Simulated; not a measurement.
Isoelectronic series with 46 electrons, all held in the configuration [Kr] 4d10, which need not be the ground one along the series. Method: scalar-relativistic Kohn-Sham, LDA (Slater exchange, Perdew-Wang correlation), spin-polarised, spherical densities, finite nucleus; Fermi nuclear charge, rms radius of each element as measured or else 0.836 A^(1/3) + 0.57 fm; computed with a radial shooting solver on a logarithmic mesh with Libxc functionals. Total energies (hartree) and mean radii <r> (bohr):

ion    E (hartree)      4d      4p      4s
Pd     -5041.03629   1.591   1.043  0.9458
In3+   -5874.32213   1.152  0.9202  0.8474
Te6+   -6780.42959  0.9450  0.8164  0.7624
Cs9+    -7760.1393  0.8121  0.7324  0.6909
Ce12+   -8814.5740  0.7161  0.6637  0.6306
Pm15+   -9945.0800  0.6423  0.6068  0.5793
Gd18+  -11153.1652  0.5833  0.5587  0.5352
Ho21+  -12440.6249  0.5349  0.5177  0.4968
Yb24+  -13809.3221  0.4941  0.4821  0.4632
Ta27+  -15261.4614  0.4594  0.4510  0.4334
Os30+  -16799.3799  0.4293  0.4235  0.4068
Au33+  -18425.7856  0.4030  0.3991  0.3829
Pb36+  -20143.5476  0.3797  0.3772  0.3613
At39+  -21956.0590  0.3590  0.3574  0.3416
Ra42+  -23866.5637  0.3404  0.3395  0.3236
Pa45+  -25880.1836  0.3237  0.3232  0.3070
Pu48+  -28000.0691  0.3084  0.3082  0.2916
Bk51+  -30233.9369  0.2946  0.2945  0.2774
Fm54+  -32585.5428  0.2819  0.2818  0.2640

Run times: 19 timed runs behind this needed 0.25 to 5.5 s of wall time each (median 0.26 s), on one thread of Arm Neoverse N1. The hosts were shared with other jobs, which can slow a run.
